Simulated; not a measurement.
```yaml
crystal:
  periodic: [false, false, false]
  atoms:
    - {symbol: Cr, position_ang: [0.205524, -0.062101, 0.404210]}
    - {symbol: C, position_ang: [0.506667, -0.149449, 2.947603]}
    - {symbol: N, position_ang: [0.189788, 0.025555, 3.767643]}
    - {symbol: C, position_ang: [2.314332, 0.080076, 0.386353]}
    - {symbol: N, position_ang: [3.229973, -0.136600, 0.045543]}
    - {symbol: N, position_ang: [-1.587774, 0.288306, 0.490973]}
    - {symbol: C, position_ang: [-1.804225, 1.485154, 1.059000]}
    - {symbol: C, position_ang: [-1.033482, 2.465491, 0.228714]}
    - {symbol: N, position_ang: [0.534637, 2.170479, 0.719799]}
    - {symbol: H, position_ang: [-2.113351, -0.026292, -0.210139]}
    - {symbol: H, position_ang: [-2.063316, -0.401442, 1.179073]}
    - {symbol: H, position_ang: [-3.020288, 1.823519, 0.809846]}
    - {symbol: H, position_ang: [-1.706802, 1.806377, 2.173043]}
    - {symbol: H, position_ang: [-1.115686, 2.538198, -0.804639]}
    - {symbol: H, position_ang: [-1.371549, 3.663055, 0.467949]}
    - {symbol: H, position_ang: [0.664553, 2.104690, 1.553442]}
    - {symbol: H, position_ang: [1.034503, 2.581586, -0.089131]}
    - {symbol: N, position_ang: [0.377423, -2.017975, 0.505554]}
    - {symbol: C, position_ang: [0.264027, -2.660823, -0.751627]}
    - {symbol: C, position_ang: [1.012826, -1.586074, -2.035989]}
    - {symbol: N, position_ang: [0.912075, -0.419662, -1.439857]}
    - {symbol: H, position_ang: [1.396299, -2.158637, 0.615312]}
    - {symbol: H, position_ang: [-0.290032, -2.361230, 1.202298]}
    - {symbol: H, position_ang: [0.664244, -3.715132, -1.410294]}
    - {symbol: H, position_ang: [-0.825559, -2.672610, -1.251288]}
    - {symbol: H, position_ang: [1.905188, -1.750175, -1.704367]}
    - {symbol: H, position_ang: [1.039801, -1.811846, -3.159232]}
    - {symbol: H, position_ang: [-0.216633, -0.282415, -2.290177]}
    - {symbol: H, position_ang: [1.193181, 0.779113, -2.033158]}
basis:
  gaussian: {orbitals: cc-pVDZ, nuclear_model: gaussian}
total_charge: 1
magnetization: {spin_polarized: false, initial_magnetization: 3}
hamiltonian: {xc: {name: HF}}
accuracy: high
scf: {omitted_lower_state_checks: [starts]}
output: {forces: true}
```

```sh
$ dft run in.yaml --threads 2 --pin off --events-out ev --progress --plain --max-ram 32768MiB --backend cuda --devices 0, --max-vram 18GiB
```

It prints (some lines left out):

```
Functional definition: HF
7425 factors; integrals over basis functions are off by at most 5.1e-8 eV
mean field evaluation 1: about -43668.7579 eV, gradient 7.3e1 eV
mean field evaluation 2: about -43669.8278 eV, gradient 7.3e1 eV
mean field evaluation 4: about -43687.0197 eV, gradient 9.3e0 eV
mean field evaluation 8: about -43687.4116 eV, gradient 1.4e0 eV
mean field evaluation 16: about -43687.4314 eV, gradient 2.4e-5 eV
mean field -43687.43140578 eV, -1605.4834917579 hartree, gradient 2.2e-8 eV, S^2 3.750000; 0 other end points of the search recorded, 0 dependent functions left out
reference -43687.43140578 eV, -1605.4834917579 hartree; 60, 57 occupied and 231, 234 virtual orbitals, 7425 factors
Total energy: -43687.43140578 eV, -1605.4834917579 hartree
Atom 0 at     0.205524    -0.062101     0.404210 Å, force     9.841038     1.877086     4.142399 eV/Å
Atom 1 at     0.506667    -0.149449     2.947603 Å, force    27.026410   -15.575951   -77.230860 eV/Å
Atom 2 at     0.189788     0.025555     3.767643 Å, force   -28.347763    15.813635    75.074087 eV/Å
Atom 3 at     2.314332     0.080076     0.386353 Å, force   -29.811972     6.132987    11.353544 eV/Å
Atom 4 at     3.229973    -0.136600     0.045543 Å, force    30.525711    -6.803328   -10.904045 eV/Å
Atom 5 at    -1.587774     0.288306     0.490973 Å, force    -3.191804    -7.363193     6.101928 eV/Å
Atom 6 at    -1.804225     1.485154     1.059000 Å, force    -7.100510     9.355264    -0.321512 eV/Å
Atom 7 at    -1.033482     2.465491     0.228714 Å, force     2.526035     5.704646     5.894386 eV/Å
Atom 8 at     0.534637     2.170479     0.719799 Å, force    -7.676915     0.055958   -19.005383 eV/Å
Atom 9 at    -2.113351    -0.026292    -0.210139 Å, force    -2.948766     0.233895    -4.497646 eV/Å
Atom 10 at    -2.063316    -0.401442     1.179073 Å, force     1.671893     1.024706    -0.918226 eV/Å
Atom 11 at    -3.020288     1.823519     0.809846 Å, force     3.426571    -1.090058     1.119396 eV/Å
Atom 12 at    -1.706802     1.806377     2.173043 Å, force     0.399335    -2.153864    -2.025936 eV/Å
Atom 13 at    -1.115686     2.538198    -0.804639 Å, force     0.175660    -1.228723    -2.233205 eV/Å
Atom 14 at    -1.371549     3.663055     0.467949 Å, force     1.204058    -3.707891    -0.061006 eV/Å
Atom 15 at     0.664553     2.104690     1.553442 Å, force     3.011601     0.452992    13.110799 eV/Å
Atom 16 at     1.034503     2.581586    -0.089131 Å, force     0.878077    -0.249040     2.865912 eV/Å
Atom 17 at     0.377423    -2.017975     0.505554 Å, force     1.233933    -2.772342    -1.033518 eV/Å
Atom 18 at     0.264027    -2.660823    -0.751627 Å, force    -3.301192    -1.651611   -11.457678 eV/Å
Atom 19 at     1.012826    -1.586074    -2.035989 Å, force    -0.085527    -7.383614    -0.041450 eV/Å
Atom 20 at     0.912075    -0.419662    -1.439857 Å, force    -9.669415    14.234408    -7.379175 eV/Å
Atom 21 at     1.396299    -2.158637     0.615312 Å, force    -1.017014     0.314260     2.267811 eV/Å
Atom 22 at    -0.290032    -2.361230     1.202298 Å, force     1.469694    -0.588608     0.020337 eV/Å
Atom 23 at     0.664244    -3.715132    -1.410294 Å, force    -0.569219     2.581155     4.327838 eV/Å
Atom 24 at    -0.825559    -2.672610    -1.251288 Å, force     1.939151     0.057827     2.237528 eV/Å
Atom 25 at     1.905188    -1.750175    -1.704367 Å, force     6.914826    -2.991068     0.707429 eV/Å
Atom 26 at     1.039801    -1.811846    -3.159232 Å, force    -1.174008     0.461158     1.886045 eV/Å
Atom 27 at    -0.216633    -0.282415    -2.290177 Å, force     2.514546     0.973478     3.776195 eV/Å
Atom 28 at     1.193181     0.779113    -2.033158 Å, force     0.135567    -5.714163     2.224005 eV/Å
Dipole moment:    -2.148706    -0.053226    -2.360772 e Å
Checks for a lower state left out: starts
```

Hardware: 2 threads of AMD EPYC 7R13 on a shared host and a share (18 GiB) of an NVIDIA H100 80GB HBM3. Wall time 37 s, peak host memory 1.8 GiB.

With spin_polarized false and unpaired electrons the run is restricted open-shell.

The dipole of an ion depends on the origin.
